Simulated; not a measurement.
**Match the barriers**

Saddle point of C2H8AlCl, closed shell (C₂H₇Al ([CH3][CH2][AlH2]) + HCl → AlH₂Cl ([AlH2][Cl]) + C₂H₆ (CC); bonds formed: C2–H6; dative contacts that become bonds: Al1–Cl7; bonds broken: Al1–C2, H6–Cl7), PBE0-D4/def2-TZVP structure:

Al1  (-0.985, 1.090, 0.678)
C2  (-0.063, -0.037, -0.735)
C3  (0.447, -1.415, -0.319)
H4  (-1.557, 0.260, 1.900)
H5  (-1.577, 2.471, 0.181)
H6  (0.976, 0.952, 0.304)
Cl7  (1.365, 1.722, 1.381)
H8  (-0.978, -0.148, -1.341)
H9  (0.626, 0.443, -1.444)
H10  (0.653, -2.058, -1.179)
H11  (-0.279, -1.932, 0.313)
H12  (1.373, -1.347, 0.261)
(Å)

Computed with an electronic-structure code (basis: def2-TZVPP, with def2-QZVPP for the basis limit); correlated methods freeze the cores. Extrapolation: Hartree–Fock as exp(−7.88 √X), correlation as X^−2.97. Four methods, as single points on the PBE0-D4 structures, gave these electronic barriers from the start structure: 0.111, 0.180, 0.350, 0.618 eV.

Task: The methods were, in alphabetical order, BHLYP-D4, BLYP-D4, HF, r2SCAN-D4. Which gave which? (A judgement: the text doesn't fix the answer.)

Result: Computed: r2SCAN-D4 0.111; BLYP-D4 0.180; BHLYP-D4 0.350; HF 0.618 eV. For comparison, CCSD(T) at an estimated basis limit (MP2 extrapolated from triple and quadruple zeta, plus CCSD(T) − MP2 in triple zeta) gives 0.283 eV.

No T1 diagnostic of these runs exceeds 0.010.

Hydrogen chloride, the by-product of chloride precursors, can attack films and sites by steps of this kind.

Labels in which every atom is bracketed show which atoms are joined, not bond orders.

For scale, one of the runs: CCSD(T)/def2-TZVPP, 258 basis functions, launched by `dft run in.yaml --threads 4 --pin off --events-out ev --progress --plain --max-ram 9574MiB`. Time: 2.1 min of wall clock on 4 CPU threads of an Arm Neoverse V1; the host was shared. Peak host memory: 5.6 GiB.
